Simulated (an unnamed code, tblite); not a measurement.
Removing and adding an electron: TiCp2(CN)2 (C₁₂H₁₀N₂Ti). Charge 0, multiplicity 1. Geometry: PBE-D4/def2-SVP. The unnamed code, gas phase; energy differences of separate SCF runs; the oxidised species was run as a doublet alone; the reduced species was run as a doublet alone.

Cartesian coordinates in Å:
```
Ti -0.078 0.145 -0.260
C -0.145 -2.017 0.682
C -0.102 -2.188 -0.727
C -1.298 -1.633 -1.277
C -2.085 -1.130 -0.204
C -1.364 -1.341 1.008
H 0.621 -2.344 1.394
H 0.718 -2.633 -1.304
H -1.545 -1.572 -2.343
H -3.064 -0.646 -0.296
H -1.702 -1.061 2.013
C 0.870 0.637 1.840
C 0.301 1.847 1.361
C 1.003 2.226 0.176
C 2.016 1.258 -0.067
C 1.922 0.258 0.946
H 0.559 0.091 2.739
H -0.552 2.381 1.796
H 0.772 3.091 -0.456
H 2.728 1.268 -0.899
H 2.565 -0.625 1.037
C 0.753 0.127 -2.184
N 1.196 0.107 -3.279
C -1.620 1.488 -0.716
N -2.467 2.268 -0.983
```

The xTB rows come from tblite. Single mean-field runs in def2-TZVP are fitted with def2-universal-jkfit.

```csv
level,−HOMO (eV),vertical IE (eV),−LUMO (eV),vertical EA (eV),HOMO–LUMO gap (eV),IE − EA (eV)
GFN1-xTB,11.62,13.90,10.23,7.81,1.39,6.09
GFN2-xTB,10.33,12.77,8.95,6.39,1.38,6.38
ωB97M-V/def2-TZVP,9.69,9.42,1.23,2.34,8.46,7.08
```

Question: Estimate the rows for PBE-D4/def2-TZVP, PBE0-D4/def2-TZVP.

Answer: 
```json
{"level": "PBE-D4/def2-TZVP", "−HOMO (eV)": "6.59", "vertical IE (eV)": "8.81", "−LUMO (eV)": "4.30", "vertical EA (eV)": "2.05", "HOMO–LUMO gap (eV)": "2.29", "IE − EA (eV)": "6.77", "remarks": "HOMO above zero (-1 doublet)"}
{"level": "PBE0-D4/def2-TZVP", "−HOMO (eV)": "7.62", "vertical IE (eV)": "9.12", "−LUMO (eV)": "3.33", "vertical EA (eV)": "2.28", "HOMO–LUMO gap (eV)": "4.29", "IE − EA (eV)": "6.85", "remarks": "–"}
```

Relaxing the oxidised species (PBE-D4/def2-SVP) changes its energy by -0.09 eV at PBE-D4/def2-TZVP, so the adiabatic ionisation energy to this nearest minimum is 8.73 eV. At PBE0-D4/def2-TZVP it is 9.05 eV.  Relaxing the reduced species (PBE-D4/def2-SVP) changes its energy by -0.10 eV at PBE-D4/def2-TZVP, so the adiabatic electron affinity to this nearest minimum is 2.15 eV. At PBE0-D4/def2-TZVP it is 2.37 eV. The highest occupied level of the relaxed charge -1 doublet lies above zero (up to 0.16 eV). By energy differences its removal costs 2.15 eV (each at its own geometry, to the charge 0 singlet, at PBE-D4/def2-TZVP); self-interaction error and the lack of diffuse functions both raise the level.     A HOMO above zero means that the electron is unbound at that level or that self-interaction error raises the level; the energy of removing that electron tells which. Raw xTB energy differences between charge states are shifted by several eV; the methods need an empirical correction for them. Sets without diffuse functions give affinities that are too small.

Wall times with 25 atoms in the input: PBE-D4/def2-TZVP single point in the unnamed code (5 runs), 7 to 17 s each on one NVIDIA H100 GPU, with 2 threads; PBE0-D4/def2-TZVP single point in the unnamed code (3 runs), 8 to 20 s each on one NVIDIA H100 GPU, with 2 threads; wB97M-V/def2-TZVP single point in the unnamed code (3 runs), 15 to 20 s each on one NVIDIA H100 GPU, with 2 threads. They ran on 2 threads of AMD EPYC 7R13, plus one NVIDIA H100 GPU. The times give a sense of scale, and aren't a controlled comparison. The hosts and some GPUs were shared, so the times are rough. The unnamed code was a development build.
